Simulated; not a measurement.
`C=N[SiH](N)[SiH3]` and `N[SiH]([SiH3])S` differ in one atom or group.

PBE0-D4/def2-TZVP geometries, multiplicity 1. Each molecule was computed in one conformer, which needn't be the lowest.

```
                             property  `C=N[SiH](N)[SiH3]`
   LUMO energy (PBE0/def2-TZVPP) / eV                -0.95
  HOMO energy (B3LYP/def2-TZVPP) / eV                -6.80
   HOMO energy (PBE0/def2-TZVPP) / eV                -7.00
HOMO–LUMO gap (B3LYP/def2-TZVPP) / eV                 5.61
LUMO energy (ωB97M-V/def2-TZVPP) / eV                 1.17
  LUMO energy (B3LYP/def2-TZVPP) / eV                -1.19
```

Q: Give the same properties after the change, and the shifts. (An estimate is asked.)

A: the program gave:
| property | `N[SiH]([SiH3])S` | shift |
| --- | --- | --- |
| LUMO energy (PBE0/def2-TZVPP) / eV | -0.28 | 0.67 |
| HOMO energy (B3LYP/def2-TZVPP) / eV | -6.81 | -0.01 |
| HOMO energy (PBE0/def2-TZVPP) / eV | -7.03 | -0.03 |
| HOMO–LUMO gap (B3LYP/def2-TZVPP) / eV | 6.33 | 0.72 |
| LUMO energy (ωB97M-V/def2-TZVPP) / eV | 1.40 | 0.23 |
| LUMO energy (B3LYP/def2-TZVPP) / eV | -0.48 | 0.71 |

B3LYP here is the variant with VWN-RPA as its local correlation; programs differ in this.

Positive LUMOs are unbound, so they and the gaps depend on the basis.

Wall times of runs on species here (11 to 13 atoms): PBE0-D4/def2-TZVPP single point (2 runs), 3.6 to 4.2 s each; B97M-V/def2-TZVPP single point, 8.5 s; PBE0-D4/def2-TZVP relaxation (2 runs), 29 to 46 s each; PBE0-D4/def2-TZVP vibrational analysis, 2 min. They ran on 4 threads of Arm Neoverse V1 or Intel Xeon Platinum 8375C. The hosts were shared, so the times are rough. The program was a development build.
